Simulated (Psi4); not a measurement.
C6H6 (the open-chain isomer C#CCC=C=C, not benzene), singlet, geometry from GFN2-xTB.

Psi4 was given this input:
```
memory 2 GB

molecule mol {
0 1
  C    -2.428360    1.396404    0.566259
  C    -1.734077    0.535119    0.110444
  C    -0.864892   -0.506541   -0.401521
  C     0.387682   -0.601494    0.436979
  C     1.581724   -0.428154   -0.035702
  C     2.765251   -0.263251   -0.533105
  H    -3.047662    2.151244    0.949204
  H    -1.400503   -1.461981   -0.366233
  H    -0.605997   -0.287984   -1.440836
  H     0.234721   -0.811169    1.487666
  H     3.339653   -1.089297   -0.922420
  H     3.235816    0.706690   -0.567509
}

set basis def2-svpd
set reference rks

energy('r2scan')
print_variables()
```

Question: Estimate the dipole moment that R2SCAN/def2-SVPD run with Psi4 returns for this input.

Answer: 0.61 D

Question: What is the nuclear repulsion energy at this geometry, whatever the functional and basis?

Answer: 179.8049 Eh

Question: What is the computed number of basis functions (R2SCAN/def2-SVPD)?

Answer: 168

Question: Roughly what does it cost on one core?

Answer: very roughly 90 core-seconds.
